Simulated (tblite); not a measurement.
C5H16BP.
Numbering: `[BH3-:1][P@@H+:2]([CH2:3][CH3:4])[CH2:5][CH2:6][CH3:7]` (hydrogens: H8, H9, H10 on B1; H11 on P2; H12, H13 on C3; H14, H15, H16 on C4; H17, H18 on C5; H19, H20 on C6; H21, H22, H23 on C7)

Cartesian coordinates in Å at the GFN2-xTB level; atoms count from 1:
```
atom  x, y, z in Å
B1    -0.7664   -2.4926    0.1442
P2    -0.7054   -0.6644   -0.4201
C3    -2.2513    0.2797   -0.0867
C4    -2.2533    1.7372   -0.5319
C5     0.6270    0.3926    0.2864
C6     1.9957   -0.2351    0.0354
C7     3.1177    0.6391    0.5811
H8    -1.7384   -2.9530   -0.3688
H9     0.2485   -2.9976   -0.2196
H10   -0.8555   -2.4073    1.3339
H11   -0.5368   -0.3574   -1.7751
H12   -3.0496   -0.2727   -0.5918
H13   -2.4391    0.2013    0.9888
H14   -3.2497    2.1605   -0.4181
H15   -1.9659    1.8220   -1.5783
H16   -1.5669    2.3324    0.0651
H17    0.5870    1.3955   -0.1468
H18    0.4420    0.4714    1.3628
H19    2.0278   -1.2190    0.5067
H20    2.1320   -0.3808   -1.0401
H21    4.0846    0.1779    0.3974
H22    3.0029    0.7797    1.6538
H23    3.1081    1.6177    0.1046
```

All values are computed: GFN2-xTB (tblite) harmonic vibrations without scaling, gas phase. Errors from tens to a few hundred cm⁻¹ against measured bands are possible. Modes of hydrogen on boron and phosphorus can be 10 to 20 % off. One conformer, not necessarily the lowest.

Harmonic wavenumbers (cm⁻¹): 53.5, 62.8, 77.6, 115.3, 130.7, 166.0, 180.2, 226.9, 234.7, 246.5, 323.9, 344.4, 545.0, 659.5, 685.7, 695.7, 764.6, 774.3, 788.9, 824.5, 859.5, 900.5, 946.8, 1008.4, 1016.2, 1027.4, 1070.6, 1082.2, 1092.1, 1111.8, 1202.9, 1208.2, 1212.7, 1216.9, 1219.6, 1262.9, 1266.4, 1335.6, 1408.3, 1415.8, 1435.3, 1439.7, 1490.0, 1495.4, 1502.6, 1503.9, 1504.4, 2239.8, 2394.9, 2436.5, 2448.6, 2930.4, 2936.1, 2944.5, 2949.0, 2958.2, 2992.3, 3022.6, 3026.2, 3027.8, 3034.8, 3042.3, 3045.9.

A = 2669, B = 1200, C = 884.7 MHz; mass 118.108 u (most abundant isotopes); point group C1, symmetry number 1.

Problem. What is the zero-point energy?

Solution. ½Σν̃ = 43283 cm⁻¹ = 517.78 kJ/mol.

Problem. Entropy at 273.15 K, 1 bar (ideal gas, RRHO, classical rotation)?

Solution. Translation 166.54, rotation 120.74, vibration 137.16: S = 424.4 J/(mol K).

Problem. And Cp and H(273.15 K) − H(0)?

Solution. Cp = 165.67 J/(mol K), of which vibrations give 132.41 (their classical limit is 63 R = 523.8); H(273.15 K) − H(0) = 28.48 kJ/mol without the zero-point energy, 19.40 from vibrations.

Problem. How do the functions run with temperature in this model?

Solution. 
| T (K) | S (J/(mol K)) | Cp (J/(mol K)) | H − H(0) (kJ/mol) | G − H(0) (kJ/mol) | ln q(vib) |
| --- | --- | --- | --- | --- | --- |
| 150 | 342.8 | 114.0 | 11.40 | -40.02 | 3.94 |
| 250 | 410.3 | 154.9 | 24.77 | -77.79 | 7.23 |
| 298.15 | 439.5 | 177.6 | 32.77 | -98.25 | 8.73 |
| 400 | 498.5 | 226.1 | 53.35 | -146.04 | 11.83 |
| 600 | 606.0 | 305.6 | 106.92 | -256.68 | 17.75 |
| 900 | 746.4 | 386.2 | 211.63 | -460.14 | 26.17 |

q(vib) and H(0) count from the zero-point level.

Problem. Which modes carry the vibrational entropy at 273.15 K?

Solution. 53.5 cm⁻¹: 18.87; 62.8 cm⁻¹: 17.55; 77.6 cm⁻¹: 15.81; 115.3 cm⁻¹: 12.59; 130.7 cm⁻¹: 11.58; 166.0 cm⁻¹: 9.69 J/(mol K); the other 57 give 51.07 together.

Hindered rotation and anharmonicity are outside this model. Other conformers, if any are populated, would add a mixing term that is left out. The structure is chiral; the term R ln 2 for an equal mix with its mirror image is left out.

The GFN2-xTB harmonic vibrations run behind this (23 atoms in its input) needed 0.96 s of wall time on one thread of Intel Xeon Platinum 8488C, with a peak memory of 0.18 GiB. The host was shared, so the time is rough.
